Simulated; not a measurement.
Reactions of CH6BP, SMILES `CBP`.

Program: an electronic-structure code. Geometries: PBE0-D4/def2-TZVP. ΔE: electronic, gas phase. CBS: MP2 limit from def2 TZ/QZ plus the TZ coupled-cluster correction, frozen cores. This one scheme is used for every species. For Se outer-core shells are correlated without core-valence functions, which leaves a few kJ/mol of doubt a bond. Scalar relativity is left out up to krypton. Each species was taken in one conformer, which may not be the lowest.

Order these by ΔE at CCSD(T)/CBS, lowest first. (Best estimate.)
A. `CBP` + `SC=[Se]` → `PSC=[Se]` + `BC`
B. `CBP` + `N=C(O)O` → `OC(O)=NP` + `BC`
C. `CBP` + `F[SiH2]O[SiH3]` → `F[SiH2]OP` + `CB[SiH3]`
D. `CBP` + `CC[SeH]` → `P[SeH]` + `CBCC`
E. `CBP` + `C=CC(=C)N` → `CB(N)P` + `C=CC=C`
F. `CBP` + `BS[SiH3]` → `BSBC` + `[SiH3]P`
G. `CBP` + `CCS` → `CBSCC` + PH₃

E (-166.7 kJ/mol), G (-73.9 kJ/mol), D (-29.7 kJ/mol), F (-13.5 kJ/mol), A (+25.3 kJ/mol), B (+45.9 kJ/mol), C (+168.7 kJ/mol).

Largest T1 diagnostic: 0.017, for `SC=[Se]`.

Wall-clock times of runs on species here: PBE0-D4/def2-TZVP vibrational analysis (20 runs), 8.5 s to 3.4 min each. They ran on 2 to 4 threads of various Arm Neoverse and Intel Xeon processors (where recorded). Some shared hosts; development build.
